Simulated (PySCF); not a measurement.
# From computed data to an observable: oscillator strength and radiative lifetime

Al2(mu-OH)2(H)4 (Al₂H₆O₂), SMILES [OH][AlH2].[OH][AlH2] (of the two monomers; the molecule is their bridged dimer), neutral, multiplicity 1.

Geometry optimised at PBE0-D3(BJ)/def2-SVP. The geometry has at least one imaginary mode, so it is a saddle point at that level. The isomer is the one that the SMILES or the coordinates give; other isomers of the formula were not compared.

TDA-PBE/def2-SVPD (PySCF 2.14.0) puts the first singlet state with f over 0.02 at 6.80 eV (vertical), with the transition dipole (-0.426, 0.000, 0.000) in atomic units.

**Question.** Find the oscillator strength, the wavelength and the radiative lifetime that this transition would have in vacuum if emission retraced absorption.

**Answer.** 
|μ|² = 0.1815 au, so |μ| = 1.08 D. ΔE = 6.80/27.211 = 0.2499 hartree. f = (2/3) ΔE |μ|² = 0.030 (the program prints 0.030).
λ = 1239.84/6.80 = 182 nm; ν = 54846 cm⁻¹.
Einstein's coefficient A = 0.6670 ν² f s⁻¹ (ν in cm⁻¹) = 6.1e7 s⁻¹, so τ = 1/A = 16 ns. This state is S8; the lower singlets have f = 0.000, 0.000, 0.000, 0.000, 0.000, 0.000, 0.000. The figure is the radiative limit of this one transition; relaxation, internal conversion, crossing to triplets and a medium change what is measured.
